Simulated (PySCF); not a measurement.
# A fit for the 19F shielding

GIAO PBE0/pcSseg-1 on GFN2-xTB geometries (PySCF, gas phase, non-relativistic):

| SMILES | IAO charge (e) of F | σ(F) (ppm) |
| --- | --- | --- |
| C=CC(=O)[Si@@H](F)CCC | -0.545 | 390.6 |
| C=CC(=O)[Si@@H](C)F | -0.545 | 380.1 |
| C#C[Si@@H](F)C(=O)C=C | -0.535 | 372.7 |
| C=CC(=O)[SiH2]F | -0.542 | 391.7 |
| C=CC(=O)[Si@@H](F)C=C | -0.542 | 380.9 |
| C=CC(=O)[Si@@H](F)C(C)(C)C | -0.540 | 382.0 |
| C=CC(=O)[Si@H](F)OC=O | -0.524 | 344.6 |

Problem. Fit σ(F) as a line in the IAO charge of F. How well does it hold?

Solution. σ = -700.8 − 2000.6 x, with x in e; correlation -0.94, rms deviation 5.2 ppm, largest 9.4 ppm at `C=CC(=O)[Si@@H](C)F`. A charge says how many electrons sit at the atom, not how easily they circulate, so such a line holds only within like compounds.

Problem. A further member, `C=CC(=O)[Si@H](F)CC`, has x = -0.543. What does the line predict, and what does the calculation give?

Solution. The line gives 385.5 ppm; the calculation 379.7 ppm, a difference of -5.8 ppm, within the usual scatter of the fit.

Run times: 8 timed runs behind this (PBE0/pcSseg-1 NMR shielding; inputs of 11 to 23 atoms) took 10 to 88 s of wall time each (median 49 s), on one thread of Arm Neoverse N1 or Arm Neoverse V2. The hosts were shared with other jobs, which can slow a run.
